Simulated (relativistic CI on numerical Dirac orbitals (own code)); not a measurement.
Computed by Dirac-Coulomb-Breit CI, KLI orbitals optimised for each configuration, a model potential for QED, unscaled Slater integrals (own radial code, finite nucleus).

The strongest absorption lines from the ground level of an ion, among the configurations computed and to levels below about 39800 eV (vacuum wavelength in Å, gf): 0.3901 (0.21), 0.4860 (0.12), 0.4861 (0.15), 0.4917 (0.9), 0.5248 (0.11), 0.5269 (0.38), 1.7574 (0.33), 1.7581 (0.64).

**Question.** Which ion is it?
A. Md96+
B. Mt104+
C. At80+
D. Md98+

**Answer.** A. Md96+ has 5 electrons and the ground level 2s2.2p 2P°_1/2; the strongest line goes to 2s2.3d 2D_3/2. The pattern of lines fixes the number of electrons, and along that sequence the line energies rise steadily with the charge (about as its square where n changes within one kind of shell, about linearly where n is kept but much faster in heavy ions where fine structure, which grows about as Z⁴, sets the gap, and irregularly where shells cross), which fixes Z. Configurations outside the model, such as inner-shell arrays, can give stronger lines. At this charge energies of transitions that change n are usually good to better than 1 %, and those within a shell (Δn = 0) to a few per cent.

LS names give the leading component of a level, which can be under half, so a name can repeat, a term be missing and a line seem to break the LS rules.

Timing: the run behind this took 0.55 s (wall time) on one thread (processor not recorded).
